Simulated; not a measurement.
A set of 12 reactions (group exchange), with CCSD(T)/CBS values in kJ/mol:

```tsv
reaction	ΔE
`[BH2][GeH2][O][SiH2]F` + `C[SiH3]` → `[BH2][GeH2][CH2][SiH3]` + `O[SiH2]F`	43.7
`Cl[SiH2][SeH]` + CH₃NH₂ → `NC[SeH]` + `[SiH3]Cl`	104.9
`C[SiH2]BO` + `CCCF` → `OB[SiH3]` + `CCC(C)F`	19.5
`[OH][AlH][SiH2][SeH]` + `BCl` → `ClB[SeH]` + `[OH][AlH][SiH3]`	-14.1
`BCCBC` + `CCC` → `CC(C)C` + `BCCB`	28.3
`BCCBC` + `C=CS` → `BC(=C)S` + `CBCC`	-33.2
`O=[CH][GeH2][AlH2]` + `N/C=C/C=O` → `O=C/C=[CH]/[AlH2]` + `[NH2][GeH2][CH]=O`	4.5
`C#CB(O)F` + `OC([SiH3])Cl` → `OB(F)[SiH3]` + `C#CC(O)Cl`	79.5
`[OH][Ge]([OH])([F])[Cl]` + SiH₄ → `[OH][Ge]([OH])([SiH3])[Cl]` + H–F	38.5
`N[CH2][GaH][OH]` + `N=C([SiH3])S` → `N[CH2][GaH][SiH3]` + `N=C(O)S`	59.2
`F[SiH2]BC[SiH3]` + `NC(O)O` → `NC(O)(O)[SiH2]F` + `BC[SiH3]`	10.3
`C[SiH2][AlH][O][SiH3]` + `[SnH4]` → `C[SiH2][AlH][SnH3]` + `O[SiH3]`	113.3
```

Isolated molecules relaxed with PBE0-D4/def2-TZVP; ΔE leaves out vibrations. CBS: MP2 limit from def2 TZ/QZ plus the TZ coupled-cluster correction, frozen cores. This one scheme is used for every species. Double bonds are as drawn, so ΔE can hold a change between cis and trans. Functionals use def2-TZVPP. B3LYP here is the variant with VWN-RPA as its local correlation; programs differ in this. Elements past krypton have def2 core potentials. For Ga, Ge, Se, Sn outer-core shells are correlated without core-valence functions, which leaves a few kJ/mol of doubt a bond. Scalar relativity is left out up to krypton. One conformer a species, not always the lowest.

Task: Give the mean, mean absolute and largest difference (level minus CCSD(T)/CBS, kJ/mol) for: PBE-D4, PBE0-D4, B3LYP-D4, ωB97X-V, ωB97M-V, B2PLYP, r2SCAN, MP2/def2-TZVPP, CCSD/def2-TZVPP, CCSD(T)/def2-TZVPP, HF/def2-QZVPP, SCS-MP2/def2-QZVPP, HF/CBS(def2), MP2/CBS(def2). (An estimate is asked.)

Result: Computed: 
| level | mean | mean absolute | largest |
| --- | --- | --- | --- |
| PBE-D4 | -2.2 | 10.9 | 45.3 |
| PBE0-D4 | -1.0 | 8.6 | 35.0 |
| B3LYP-D4 | 3.4 | 6.7 | 22.6 |
| ωB97X-V | 1.5 | 6.0 | -14.3 |
| ωB97M-V | 1.2 | 4.3 | -11.4 |
| B2PLYP | 3.6 | 5.9 | 13.6 |
| r2SCAN | 2.8 | 7.0 | 34.9 |
| MP2/def2-TZVPP | -0.1 | 4.3 | -11.4 |
| CCSD/def2-TZVPP | 1.6 | 5.0 | 13.7 |
| CCSD(T)/def2-TZVPP | -0.1 | 3.7 | 10.8 |
| HF/def2-QZVPP | 12.0 | 15.3 | 48.6 |
| SCS-MP2/def2-QZVPP | 2.4 | 5.2 | 13.2 |
| HF/CBS(def2) | 12.2 | 15.3 | 48.5 |
| MP2/CBS(def2) | -0.1 | 3.4 | -10.7 |

The largest T1 diagnostic in the set is 0.016, for `N/C=C/C=O` (customary mark 0.02).

CCSD(T)/CBS is a level of theory with its own doubt, and the functionals carry their triple-zeta basis error, so these figures describe this set and don't rank the functionals.

Wall times of runs on species here (2 to 15 atoms): PBE-D4/def2-TZVPP single point (47 runs), 0.2 to 7 s each on 2 to 4 threads; B3LYP-D4/def2-TZVPP single point (47 runs), 0.25 to 13 s each on 2 to 4 threads; wB97X-V/def2-TZVPP single point (47 runs), 0.4 to 18 s each on 2 to 4 threads; wB97M-V/def2-TZVPP single point (47 runs), 0.55 to 25 s each on 2 to 4 threads; PBE0-D4/def2-TZVP relaxation (47 runs), 0.76 s to 2.2 min each on 2 to 4 threads, plus one NVIDIA H100 GPU for one of the runs; PBE0-D4/def2-TZVP vibrational analysis (37 runs), 1.2 s to 3.6 min each on 2 to 4 threads. They ran on various AMD EPYC, Arm Neoverse and Intel Xeon processors (where recorded). Some hosts and some GPUs were shared, so the times are rough. The program was a development build.
